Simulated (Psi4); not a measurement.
A dimer, ClF ··· H3B (SMILES FCl and B); the first 2 atoms form monomer A.

```
6

F      0.8205     0.0000     0.0000
Cl    -0.8205     0.0000     0.0000
B     -1.7892    -1.8204    -1.0063
H     -1.7923    -1.2891    -2.0703
H     -0.8848    -2.5285    -0.6978
H     -2.6904    -1.6437    -0.2507
```

### Question
What interaction energy does SAPT0/jun-cc-pVDZ, frozen core in Psi4 give, and which attractive term is the largest?

### Answer
Total 3.13 kcal/mol: electrostatics -13.41, exchange 35.80, induction -13.09, dispersion -6.18. The most attractive term is electrostatics.
